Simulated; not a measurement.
The phosphorus ion P3+, configuration [Ne] 3s2. All-electron calculation, Dirac Kohn-Sham, PBEsol, spin-unpolarised, spherical densities, finite nucleus; Fermi nuclear charge, rms radius 3.1889 fm. Program: a radial shooting solver on a logarithmic mesh with Libxc functionals.

Normalised radial functions P(r) = r R(r) (large component), r in bohr:

r,3s1/2
0.007604,0.0728
0.009589,0.0889
0.01219,0.1084
0.01537,0.1298
0.01939,0.1533
0.02465,0.1785
0.03108,0.2019
0.0392,0.2209
0.04983,0.2309
0.06284,0.2248
0.07925,0.1960
0.1007,0.1349
0.1271,0.0416
0.1615,-0.0869
0.2037,-0.2271
0.2569,-0.3542
0.3266,-0.4290
0.4118,-0.4029
0.5194,-0.2530
0.6603,0.0242
0.8327,0.3564
1.05,0.6611
1.335,0.8460
1.684,0.8324
2.14,0.6343
2.699,0.3732
3.404,0.1632
4.327,0.0472
5.457,0.0090

3s1/2: eigenvalue -45.552 eV, 2 radial nodes at r = 0.138, 0.648 bohr, <r> = 1.67 bohr, 90 % of the charge inside 2.47 bohr.

Cost: the calculation behind this took 0.04 s of wall time on one thread (processor not recorded).
